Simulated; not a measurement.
The numbers below are computed, except where a source is named.
Task: Np IV, 90 electrons, occupied as [Rn] 5f4 (the NIST ground configuration). Level of theory: Dirac Kohn-Sham, PBE, spin-unpolarised, spherical densities, finite nucleus; open shells fill j = l - 1/2 first; Fermi nuclear charge, rms radius 5.7436 fm (a radial shooting solver on a logarithmic mesh with Libxc functionals). Some entries of the table are withheld. Estimate them.

orbital,occ.,eigenvalue (hartree),r(max) (bohr),<1/r> (bohr^-1)
1s1/2,2,-4364.266,0.007972,124.8
2s1/2,2,-819.1981,0.04778,31.65
2p1/2,2,-791.1208,0.03397,31.64
2p3/2,4,-642.7046,0.04303,23.08
3s1/2,2,(1),0.1349,11.51
3p1/2,2,-195.2051,0.1247,11.42
3p3/2,4,-160.9131,0.1427,9.158
3d3/2,4,-140.1231,0.1097,9.062
3d5/2,6,-133.2045,0.1144,8.610
4s1/2,2,-54.02769,0.3001,4.934
4p1/2,2,-48.12424,0.2958,4.827
4p3/2,4,-39.13542,0.3305,4.049
4d3/2,4,-29.67074,0.3181,3.870
4d5/2,6,-28.02228,0.3281,3.712
4f5/2,6,-15.57874,0.2784,3.449
4f7/2,8,-15.14513,0.2827,3.389
5s1/2,2,-12.72521,0.6220,2.196
5p1/2,2,-10.40882,(2),2.085
5p3/2,4,-8.25505,(3),1.796
5d3/2,4,-4.84677,(4),1.574
5d5/2,6,-4.52637,(5),1.514
6s1/2,2,-2.65728,(6),0.9282
6p1/2,2,(7),1.438,0.8264
6p3/2,4,(8),1.628,0.7108
5f5/2,4,-0.99943,1.010,0.9895
5f7/2,0,-0.96284,1.030,0.9649

Result: 
(1) 3s1/2 eigenvalue (hartree): -208.1766
(2) 5p1/2 r(max) (bohr): 0.6391
(3) 5p3/2 r(max) (bohr): 0.7110
(4) 5d3/2 r(max) (bohr): 0.7666
(5) 5d5/2 r(max) (bohr): 0.7900
(6) 6s1/2 r(max) (bohr): 1.321
(7) 6p1/2 eigenvalue (hartree): -1.97902
(8) 6p3/2 eigenvalue (hartree): -1.61752

Cost: the run behind this needed 0.25 s of wall time on one thread (processor not recorded).
